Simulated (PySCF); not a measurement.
PySCF was given this input:
```python
from pyscf import gto, scf, dft

mol = gto.Mole()
mol.atom = '''
    C    -0.00149191    0.04693566   -1.12182869
    Cl    0.00086957   -0.02735682    0.65386656
    H    -0.03217621    1.09066645   -1.41847283
    H     0.90554001   -0.42739850   -1.48323349
    H    -0.87919504   -0.47981606   -1.48305307
'''
mol.basis = 'def2-sv(p)'
mol.verbose = 4
mol.build()

mf = dft.RKS(mol)
mf.xc = 'wb97x'
mf.kernel()
```

### Question
What does this run give for the HOMO-LUMO gap, nuclear repulsion energy, Mulliken (on the basis functions themselves) charges in atom order, number of basis functions, total energy?

### Answer

```json
{
 "HOMO-LUMO gap": "14.46 eV",
 "nuclear_repulsion_energy": "51.4949 Eh",
 "Mulliken (on the basis functions themselves) charges in atom order": "C1 -0.29, Cl2 -0.19, H3 0.16, H4 0.16, H5 0.16",
 "number_of_basis_functions": "38",
 "total_energy": "-499.912049 Ha"
}
```
